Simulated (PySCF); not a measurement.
PySCF input for 1-chlorobutane (C₄H₉Cl), SMILES CCCCCl, B3LYP/def2-TZVP. Geometry optimised at PBE-D3(BJ)/def2-SVP. The values are those of a single conformer.

```python
import numpy as np
from pyscf import gto, scf, dft, lo
from pyscf.data import radii
from pyscf.prop.polarizability import rks as pol

mol = gto.M(
    atom='''
    C    -2.77887991   -0.07707178   -0.01342604
    C    -1.31699642   -0.42748692   -0.28884662
    C    -0.41652265    0.80401985   -0.41560277
    C     1.05092457    0.49442641   -0.67167216
    Cl    1.81558804   -0.40377975    0.70504705
    H    -3.20886182    0.54732622   -0.82473374
    H    -2.88413931    0.49428007    0.93250608
    H    -3.40634760   -0.98640410    0.07561956
    H    -0.91851655   -1.07188904    0.52332122
    H    -1.24042325   -1.03071622   -1.22108854
    H    -0.49898933    1.42987557    0.49985840
    H    -0.76753420    1.44229791   -1.25889099
    H     1.64541880    1.41827588   -0.80568767
    H     1.18324310   -0.14211612   -1.56941853
    ''',
    basis='def2-TZVP',
    charge=0,
    spin=0,
    max_memory=1600,
    verbose=4,
)
mf = dft.RKS(mol, xc='b3lyp').density_fit(auxbasis='def2-universal-jkfit')
mf.grids.level = 3
mf.conv_tol = 1e-10
mf.max_cycle = 100
mf.kernel()
mf.analyze()

# [left out here: the lines that compute and print the populations, bond orders, multipoles, ESP charges and polarizability]
```

It prints:

```
PySCF version 2.14.0

[INPUT] verbose = 4
[INPUT] num. atoms = 14
[INPUT] num. electrons = 50
[INPUT] charge = 0
[INPUT] spin (= nelec alpha-beta = 2S) = 0
[INPUT] symmetry False subgroup None
[INPUT] Mole.unit = angstrom
[INPUT] Symbol           X                Y                Z      unit          X                Y                Z       unit  Magmom
[INPUT]  1 C     -2.778879910000  -0.077071780000  -0.013426040000 AA   -5.251321962956  -0.145644556133  -0.025371538537 Bohr   0.0
[INPUT]  2 C     -1.316996420000  -0.427486920000  -0.288846620000 AA   -2.488762540833  -0.807833200634  -0.545841003806 Bohr   0.0
[INPUT]  3 C     -0.416522650000   0.804019850000  -0.415602770000 AA   -0.787113733178   1.519377315214  -0.785375411911 Bohr   0.0
[INPUT]  4 C      1.050924570000   0.494426410000  -0.671672160000 AA    1.985959614876   0.934330503652  -1.269276427895 Bohr   0.0
[INPUT]  5 Cl     1.815588040000  -0.403779750000   0.705047050000 AA    3.430964150636  -0.763033142145   1.332345829433 Bohr   0.0
[INPUT]  6 H     -3.208861820000   0.547326220000  -0.824733740000 AA   -6.063870011373   1.034296656593  -1.558520894288 Bohr   0.0
[INPUT]  7 H     -2.884139310000   0.494280070000   0.932506080000 AA   -5.450233400992   0.934053961131   1.762181100692 Bohr   0.0
[INPUT]  8 H     -3.406347600000  -0.986404100000   0.075619560000 AA   -6.437064049069  -1.864033597148   0.142900258060 Bohr   0.0
[INPUT]  9 H     -0.918516550000  -1.071889040000   0.523321220000 AA   -1.735744720380  -2.025576721523   0.988933780973 Bohr   0.0
[INPUT] 10 H     -1.240423250000  -1.030716220000  -1.221088540000 AA   -2.344060221043  -1.947771367947  -2.307522914445 Bohr   0.0
[INPUT] 11 H     -0.498989330000   1.429875570000   0.499858400000 AA   -0.942953172780   2.702073219506   0.944595477063 Bohr   0.0
[INPUT] 12 H     -0.767534200000   1.442297910000  -1.258890990000 AA   -1.450429429237   2.725548039933  -2.378959191783 Bohr   0.0
[...]
MO #190 energy= 3.93049419829394   occ= 0
MO #191 energy= 3.96410965598583   occ= 0
MO #192 energy= 4.00007141600991   occ= 0
MO #193 energy= 4.02123932303742   occ= 0
MO #194 energy= 4.14950779897512   occ= 0
MO #195 energy= 4.18337940030114   occ= 0
MO #196 energy= 4.26004676944076   occ= 0
MO #197 energy= 4.26849078451644   occ= 0
MO #198 energy= 4.34455990190848   occ= 0
MO #199 energy= 4.38572714128156   occ= 0
MO #200 energy= 4.4613423041155    occ= 0
MO #201 energy= 4.49240887254276   occ= 0
MO #202 energy= 4.53537034809777   occ= 0
MO #203 energy= 4.57470629017217   occ= 0
MO #204 energy= 4.65128363614608   occ= 0
MO #205 energy= 4.71238057887611   occ= 0
MO #206 energy= 4.8448095528217    occ= 0
MO #207 energy= 5.00536255175937   occ= 0
MO #208 energy= 10.7301170010512   occ= 0
MO #209 energy= 10.7612478941188   occ= 0
MO #210 energy= 11.2079800379418   occ= 0
MO #211 energy= 22.0775389951526   occ= 0
MO #212 energy= 22.2283180118348   occ= 0
MO #213 energy= 22.3258549220859   occ= 0
MO #214 energy= 22.3952830691505   occ= 0
MO #215 energy= 25.1662650402254   occ= 0
 ** Mulliken pop on meta-lowdin orthogonal AOs  **
 ** Mulliken pop  **
pop of  0 C 1s            1.99989
pop of  0 C 2s            1.03352
pop of  0 C 3s            0.00214
pop of  0 C 4s            0.00062
pop of  0 C 5s            0.00001
pop of  0 C 2px           1.03701
pop of  0 C 2py           1.11391
pop of  0 C 2pz           1.11343
pop of  0 C 3px           0.00255
pop of  0 C 3py           0.00190
pop of  0 C 3pz           0.00189
pop of  0 C 4px           0.00047
pop of  0 C 4py           0.00025
pop of  0 C 4pz           0.00022
pop of  0 C 3dxy          0.00081
pop of  0 C 3dyz          0.00119
pop of  0 C 3dz^2         0.00085
pop of  0 C 3dxz          0.00032
pop of  0 C 3dx2-y2       0.00086
pop of  0 C 4dxy          0.00033
pop of  0 C 4dyz          0.00018
pop of  0 C 4dz^2         0.00014
pop of  0 C 4dxz          0.00017
pop of  0 C 4dx2-y2       0.00007
pop of  0 C 4f-3          0.00009
pop of  0 C 4f-2          0.00016
pop of  0 C 4f-1          0.00102
pop of  0 C 4f+0          0.00007
pop of  0 C 4f+1          0.00012
pop of  0 C 4f+2          0.00009
pop of  0 C 4f+3          0.00058
pop of  1 C 1s            1.99989
pop of  1 C 2s            1.00698
pop of  1 C 3s            0.00201
pop of  1 C 4s            0.00038
pop of  1 C 5s            0.00001
pop of  1 C 2px           1.00355
pop of  1 C 2py           1.03969
pop of  1 C 2pz           1.10766
pop of  1 C 3px           0.00242
pop of  1 C 3py           0.00235
pop of  1 C 3pz           0.00203
pop of  1 C 4px           0.00045
pop of  1 C 4py           0.00042
pop of  1 C 4pz           0.00028
pop of  1 C 3dxy          0.00097
pop of  1 C 3dyz          0.00110
pop of  1 C 3dz^2         0.00096
pop of  1 C 3dxz          0.00039
pop of  1 C 3dx2-y2       0.00051
pop of  1 C 4dxy          0.00023
pop of  1 C 4dyz          0.00031
pop of  1 C 4dz^2         0.00011
pop of  1 C 4dxz          0.00020
pop of  1 C 4dx2-y2       0.00034
pop of  1 C 4f-3          0.00014
pop of  1 C 4f-2          0.00017
pop of  1 C 4f-1          0.00091
pop of  1 C 4f+0          0.00007
pop of  1 C 4f+1          0.00012
pop of  1 C 4f+2          0.00011
pop of  1 C 4f+3          0.00041
pop of  2 C 1s            1.99989
pop of  2 C 2s            1.01238
pop of  2 C 3s            0.00206
pop of  2 C 4s            0.00046
pop of  2 C 5s            0.00002
pop of  2 C 2px           0.98589
pop of  2 C 2py           1.05279
pop of  2 C 2pz           1.10735
pop of  2 C 3px           0.00267
pop of  2 C 3py           0.00245
pop of  2 C 3pz           0.00227
pop of  2 C 4px           0.00042
pop of  2 C 4py           0.00046
pop of  2 C 4pz           0.00033
pop of  2 C 3dxy          0.00079
pop of  2 C 3dyz          0.00140
pop of  2 C 3dz^2         0.00101
pop of  2 C 3dxz          0.00028
pop of  2 C 3dx2-y2       0.00074
pop of  2 C 4dxy          0.00027
pop of  2 C 4dyz          0.00029
pop of  2 C 4dz^2         0.00014
pop of  2 C 4dxz          0.00024
pop of  2 C 4dx2-y2       0.00031
pop of  2 C 4f-3          0.00015
pop of  2 C 4f-2          0.00015
pop of  2 C 4f-1          0.00099
pop of  2 C 4f+0          0.00005
pop of  2 C 4f+1          0.00015
pop of  2 C 4f+2          0.00012
pop of  2 C 4f+3          0.00046
pop of  3 C 1s            1.99989
pop of  3 C 2s            1.05711
pop of  3 C 3s            0.00291
pop of  3 C 4s            0.00099
pop of  3 C 5s            0.00004
pop of  3 C 2px           1.02975
pop of  3 C 2py           1.06795
pop of  3 C 2pz           0.95659
pop of  3 C 3px           0.00326
pop of  3 C 3py           0.00282
pop of  3 C 3pz           0.00281
pop of  3 C 4px           0.00047
pop of  3 C 4py           0.00037
pop of  3 C 4pz           0.00043
pop of  3 C 3dxy          0.00142
pop of  3 C 3dyz          0.00242
pop of  3 C 3dz^2         0.00206
pop of  3 C 3dxz          0.00137
pop of  3 C 3dx2-y2       0.00160
pop of  3 C 4dxy          0.00029
pop of  3 C 4dyz          0.00015
pop of  3 C 4dz^2         0.00015
pop of  3 C 4dxz          0.00015
pop of  3 C 4dx2-y2       0.00010
pop of  3 C 4f-3          0.00010
pop of  3 C 4f-2          0.00023
pop of  3 C 4f-1          0.00104
pop of  3 C 4f+0          0.00006
pop of  3 C 4f+1          0.00017
pop of  3 C 4f+2          0.00021
pop of  3 C 4f+3          0.00064
pop of  4 Cl 1s           1.99999
pop of  4 Cl 2s           1.99969
pop of  4 Cl 3s           1.88776
pop of  4 Cl 4s           0.00236
pop of  4 Cl 5s           0.00019
pop of  4 Cl 2px          1.99992
pop of  4 Cl 2py          1.99992
pop of  4 Cl 2pz          1.99990
pop of  4 Cl 3px          1.85390
pop of  4 Cl 3py          1.81311
pop of  4 Cl 3pz          1.57287
pop of  4 Cl 4px          0.00212
pop of  4 Cl 4py          0.00246
pop of  4 Cl 4pz          0.00287
pop of  4 Cl 5px          0.00014
pop of  4 Cl 5py          0.00012
pop of  4 Cl 5pz          0.00019
pop of  4 Cl 6px          0.00016
pop of  4 Cl 6py          0.00014
pop of  4 Cl 6pz          0.00010
pop of  4 Cl 3dxy         0.00171
pop of  4 Cl 3dyz         0.00406
pop of  4 Cl 3dz^2        0.00244
pop of  4 Cl 3dxz         0.00339
pop of  4 Cl 3dx2-y2      0.00087
pop of  4 Cl 4dxy         0.00007
pop of  4 Cl 4dyz         0.00007
pop of  4 Cl 4dz^2        0.00015
pop of  4 Cl 4dxz         0.00008
pop of  4 Cl 4dx2-y2      0.00009
pop of  4 Cl 4f-3         0.00003
pop of  4 Cl 4f-2         0.00023
pop of  4 Cl 4f-1         0.00020
pop of  4 Cl 4f+0         0.00010
pop of  4 Cl 4f+1         0.00015
pop of  4 Cl 4f+2         0.00010
pop of  4 Cl 4f+3         0.00004
pop of  5 H 1s            0.89460
pop of  5 H 2s            0.00344
pop of  5 H 3s            0.00218
pop of  5 H 2px           0.00017
pop of  5 H 2py           0.00023
pop of  5 H 2pz           0.00035
pop of  6 H 1s            0.89136
pop of  6 H 2s            0.00349
pop of  6 H 3s            0.00221
pop of  6 H 2px           0.00005
pop of  6 H 2py           0.00020
pop of  6 H 2pz           0.00050
pop of  7 H 1s            0.88545
pop of  7 H 2s            0.00365
pop of  7 H 3s            0.00223
pop of  7 H 2px           0.00027
pop of  7 H 2py           0.00043
pop of  7 H 2pz           0.00004
pop of  8 H 1s            0.88622
pop of  8 H 2s            0.00397
pop of  8 H 3s            0.00240
pop of  8 H 2px           0.00018
pop of  8 H 2py           0.00030
pop of  8 H 2pz           0.00037
pop of  9 H 1s            0.90226
pop of  9 H 2s            0.00353
pop of  9 H 3s            0.00220
pop of  9 H 2px           0.00007
pop of  9 H 2py           0.00029
pop of  9 H 2pz           0.00045
pop of  10 H 1s           0.89036
pop of  10 H 2s           0.00402
pop of  10 H 3s           0.00243
pop of  10 H 2px          0.00006
pop of  10 H 2py          0.00026
pop of  10 H 2pz          0.00049
pop of  11 H 1s           0.89210
pop of  11 H 2s           0.00364
pop of  11 H 3s           0.00227
pop of  11 H 2px          0.00016
pop of  11 H 2py          0.00030
pop of  11 H 2pz          0.00037
pop of  12 H 1s           0.86612
pop of  12 H 2s           0.00464
pop of  12 H 3s           0.00277
pop of  12 H 2px          0.00039
pop of  12 H 2py          0.00052
pop of  12 H 2pz          0.00009
pop of  13 H 1s           0.87147
pop of  13 H 2s           0.00440
pop of  13 H 3s           0.00276
pop of  13 H 2px          0.00011
pop of  13 H 2py          0.00039
pop of  13 H 2pz          0.00052
 [note: PySCF takes these on meta-Lowdin orbitals]
 ** Mulliken atomic charges  **
charge of    0C =     -0.31485
charge of    1C =     -0.17522
charge of    2C =     -0.17698
charge of    3C =     -0.13755
charge of    4Cl =     -0.15166
charge of    5H =      0.09902
charge of    6H =      0.10218
charge of    7H =      0.10793
charge of    8H =      0.10655
charge of    9H =      0.09120
charge of   10H =      0.10238
charge of   11H =      0.10115
charge of   12H =      0.12548
charge of   13H =      0.12036
Dipole moment(X, Y, Z, Debye): -1.10082,  0.91975, -1.40733
Mulliken charges [-0.3256 -0.1716 -0.1567 -0.1074 -0.1802  0.0999  0.1053  0.1145  0.107
  0.0798  0.0948  0.089   0.1318  0.1196] spin [0. 0. 0. 0. 0. 0. 0. 0. 0. 0. 0. 0. 0. 0.]
lowdin charges [-0.3153 -0.3    -0.3014 -0.472   0.2324  0.1176  0.1196  0.1204  0.1348
  0.1327  0.139   0.142   0.125   0.125 ] spin [0. 0. 0. 0. 0. 0. 0. 0. 0. 0. 0. 0. 0. 0.]
meta_lowdin charges [-0.3148 -0.1752 -0.177  -0.1375 -0.1517  0.099   0.1022  0.1079  0.1066
  0.0912  0.1024  0.1012  0.1255  0.1204] spin [0. 0. 0. 0. 0. 0. 0. 0. 0. 0. 0. 0. 0. 0.]
IAO charges [-0.3966 -0.2354 -0.2369 -0.2129 -0.1336  0.1269  0.1302  0.1366  0.1351
  0.1197  0.1317  0.1298  0.1556  0.1497] spin [0. 0. 0. 0. 0. 0. 0. 0. 0. 0. 0. 0. 0. 0.]
bond order C1-C2: Mayer 0.973, Wiberg (Lowdin) 1.295
bond order C1-C3: Mayer -0.009, Wiberg (Lowdin) 0.148
bond order C2-C3: Mayer 0.978, Wiberg (Lowdin) 1.220
bond order C2-C4: Mayer -0.001, Wiberg (Lowdin) 0.144
bond order C3-C4: Mayer 0.983, Wiberg (Lowdin) 1.292
bond order C3-Cl5: Mayer -0.013, Wiberg (Lowdin) 0.131
bond order C4-Cl5: Mayer 1.048, Wiberg (Lowdin) 1.565
bond order C1-H6: Mayer 0.973, Wiberg (Lowdin) 0.909
bond order C1-H7: Mayer 0.974, Wiberg (Lowdin) 0.908
bond order C1-H8: Mayer 0.978, Wiberg (Lowdin) 0.909
bond order C2-H9: Mayer 0.962, Wiberg (Lowdin) 0.843
bond order C2-H10: Mayer 0.961, Wiberg (Lowdin) 0.847
bond order C3-H11: Mayer 0.958, Wiberg (Lowdin) 0.841
bond order C3-H12: Mayer 0.945, Wiberg (Lowdin) 0.831
bond order C4-H13: Mayer 0.968, Wiberg (Lowdin) 0.890
bond order C4-H14: Mayer 0.965, Wiberg (Lowdin) 0.887
dipole / D [-1.1008  0.9198 -1.4073] traceless quadrupole (Buckingham) / D A [[-3.4467  2.158  -2.7352]
 [ 2.158   1.4729 -0.5803]
 [-2.7352 -0.5803  1.9737]]
ESP charges [-0.5069  0.2416  0.0567 -0.3333 -0.1614  0.109   0.1145  0.1265 -0.0081
 -0.0184  0.0404  0.0198  0.1665  0.1529]
Isotropic polarizability 63.1059123785
Polarizability anisotropy 13.2285577855
 [note: both in bohr^3. PySCF takes this anisotropy from the diagonal elements only, so it depends on the axes; the off-diagonal elements here (xy -1.83, xz 3.63, yz -4.17) make the rotationally invariant anisotropy larger]
```

The calculation finished and met its thresholds.
